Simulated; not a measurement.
The thorium ion Th+, 89 electrons, occupied as [Rn] 6d1 7s2 (the NIST ground configuration).

Calculated with a radial shooting solver on a logarithmic mesh with Libxc functionals: scalar-relativistic Kohn-Sham, PBEsol, spin-unpolarised, spherical densities, point nucleus.

Energy parts (eV):
part                       energy
total                  -719491.38
kinetic                 839607.59
electron-nucleus      -1814944.47
Hartree                 268000.27
exchange-correlation    -12154.76

Orbitals (lengths in bohr, moments of r in powers of bohr; r(90%) holds 90 % of the orbital's charge):
orbital  occ.  eigenvalue (eV)  r(90%)       <r^4>
1s          2        -110035.6  0.0260   2.194e-07
2s          2        -20410.69  0.0924  0.00003040
2p          6        -17075.05  0.0897  0.00002716
3s          2        -5121.079   0.224    0.001075
3p          6        -4190.300   0.234    0.001265
3d         10        -3357.472   0.220   0.0009746
4s          2        -1292.864   0.474     0.02205
4p          6        -988.6844   0.515     0.03042
4d         10        -674.0038   0.549     0.03865
4f         14        -337.0089   0.576     0.04686
5s          2        -290.7882   0.984      0.4138
5p          6        -198.0391    1.12      0.6835
5d         10         -98.4120    1.35       1.455
6s          2         -53.4133    2.17       9.699
6p          6         -30.6396    2.67       22.29
7s          2         -10.1426    5.27       335.1
6d          1          -9.5567    4.28       142.5
7p          0          -5.8948    6.89       972.8

The highest occupied level is 6d at -9.557 eV. The density falls to 0.001 e/bohr^3 at r = 5.09 bohr. Summed over all electrons, <r^2> = 88.83 bohr^2, which gives a Langevin (diamagnetic) susceptibility term of -70.4 x 10^-6 cm^3/mol.

Time and hardware: the run behind this took 0.21 s of wall time on one thread (processor not recorded).
